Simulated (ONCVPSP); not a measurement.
## Reading a pseudo-wave (At)

Columns: radius, all-electron u(r) and pseudo u(r) of the 5p shell (level -135.94 eV) of astatine in the configuration [Kr] 4d10 4f14 5s2 5p6 5d10 6s2 6p3; PBEsol, scalar-relativistic, ONCV scheme, ONCVPSP 4.0.1.

| r (bohr) | all-electron | pseudo |
| --- | --- | --- |
| 0.078 | 0.1696 | 0.0298 |
| 0.155 | 0.3397 | 0.1139 |
| 0.232 | -0.3990 | 0.2438 |
| 0.310 | -0.7057 | 0.4078 |
| 0.388 | -0.4509 | 0.5874 |
| 0.465 | 0.0426 | 0.7623 |
| 0.542 | 0.5334 | 0.9185 |
| 0.620 | 0.9128 | 1.0445 |
| 0.698 | 1.1460 | 1.1288 |
| 0.775 | 1.2493 | 1.1675 |
| 0.852 | 1.2568 | 1.1630 |
| 0.930 | 1.1983 | 1.1195 |
| 1.008 | 1.1002 | 1.0452 |
| 1.085 | 0.9844 | 0.9511 |
| 1.162 | 0.8632 | 0.8458 |
| 1.240 | 0.7437 | 0.7362 |
| 1.318 | 0.6328 | 0.6302 |
| 1.395 | 0.5342 | 0.5336 |
| 1.472 | 0.4475 | 0.4473 |
| 1.550 | 0.3715 | 0.3714 |
| 1.628 | 0.3067 | 0.3066 |
| 1.705 | 0.2526 | 0.2525 |
| 1.782 | 0.2073 | 0.2072 |
| 1.860 | 0.1691 | 0.1690 |
| 1.938 | 0.1375 | 0.1375 |
| 2.015 | 0.1119 | 0.1119 |

How many radial nodes do the two functions have?

The all-electron 5p function has n − l − 1 = 3 (the table is too coarse to show those close to the nucleus); the pseudo-wave has 0, since the states of the same l below it are removed with the core.

At about which radius was the pseudo-wave matched?

1.55 bohr. The columns agree to 0.0005 from 1.47 bohr on; several derivatives are matched, so the curves merge somewhat inside the radius.

Is the pseudo-wave norm-conserving?

Yes: the ONCV scheme keeps the norm inside the radius equal to the all-electron one, which fixes the energy derivative of the logarithmic derivative at the level.

The ONCVPSP run behind this needed 6.3 s of wall time on one thread (processor not recorded).
